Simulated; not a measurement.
`C=N[SiH](N)[SiH3]` + `[NH2][Mg][OH]` → `[NH2][Mg][O][SiH3]` + `C=N[SiH2]N`  (cleavage of the Si–Si bond)

Program: an electronic-structure code. Geometries: PBE0-D4/def2-TZVP. ΔE: electronic, gas phase. CBS: MP2 limit from def2 TZ/QZ plus the TZ coupled-cluster correction, frozen cores. Functionals use def2-TZVPP. B3LYP here is the variant with VWN-RPA as its local correlation; programs differ in this. For Mg outer-core shells are correlated without core-valence functions, which leaves a few kJ/mol of doubt a bond. One conformer a species, not always the lowest.

```
             level  ΔE (kJ/mol)  difference from CCSD(T)/CBS
            PBE-D4        -99.2                         30.4
           PBE0-D4       -109.1                         20.5
           ωB97X-V       -123.7                          5.9
            B2PLYP       -133.2                         -3.6
            r2SCAN       -122.5                          7.1
              PBE0       -112.9                         16.7
             B3LYP       -129.3                          0.3
SCS-MP2/def2-TZVPP       -141.1                        -11.5
CCSD(T)/def2-TZVPP       -129.8                         -0.2
     MP2/CBS(def2)       -135.0                         -5.4
       CCSD(T)/CBS       -129.6                            0
```

Largest T1 diagnostic among the species: 0.013.

From PBE to PBE0 (25 % exact exchange), in def2-TZVPP and without D4, ΔE moves by −9.6 kJ/mol. In def2-TZVPP, CCSD(T) changes the Hartree–Fock value by +29.0 kJ/mol (the triples alone add +3.8 kJ/mol) and MP2 changes it by +23.6 kJ/mol. The D4 term adds +6.4 kJ/mol with B3LYP and +3.8 kJ/mol with PBE0; it sums over pairs of atoms, weighted by their polarisabilities, and B3LYP, whose exchange is more repulsive, gets the larger term.

CCSD(T)/CBS has its own doubt, a few kJ/mol and more with outer-core shells, so smaller differences from it don't rank the levels.

Wall times of runs on species here (6 to 13 atoms): PBE0-D4/def2-TZVPP single point (4 runs), 0.6 to 4.2 s each on 2 to 4 threads; wB97X-V/def2-TZVPP single point (4 runs), 1.7 to 11 s each on 2 to 4 threads; PBE0-D4/def2-TZVP relaxation (4 runs), 4.9 to 46 s each on 2 to 4 threads; PBE0-D4/def2-TZVP vibrational analysis (3 runs), 16 s to 2.3 min each on 2 threads. They ran on Arm Neoverse V1 or Intel Xeon Platinum 8488C (where recorded). Some hosts were shared, so the times are rough. The program was a development build.
